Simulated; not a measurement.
Question: The mean radii <r> (bohr) of the occupied orbitals of an atom or ion are listed with their occupations. Method: scalar-relativistic Kohn-Sham, LDA (Slater exchange, Perdew-Wang correlation), spin-polarised, spherical densities, finite nucleus; Fermi nuclear charge, rms radius of each element as measured or else 0.836 A^(1/3) + 0.57 fm; computed with a radial shooting solver on a logarithmic mesh with Libxc functionals.

| orbital | occ. | <r> |
|---|---|---|
| 1s | 2 | 0.01366 |
| 2s | 2 | 0.05670 |
| 2p | 6 | 0.05256 |
| 3s | 2 | 0.1373 |

Name the element and its charge. Open shells, if any, are filled with parallel spins first.

Answer: Z = 92, uranium, charge +80: U80+ in [Ne] 3s2. The 1s radius gives Z: for a bare nucleus <r> = (2 gamma + 1)/(2Z) with gamma = sqrt(1 - (Z/c)^2), 0.01349 bohr for Z = 92, and screening makes it slightly larger (0.01366 here). The occupations add up to 12, and the charge is Z minus that.

The run behind this took 0.17 s (wall time) on one thread (processor not recorded).
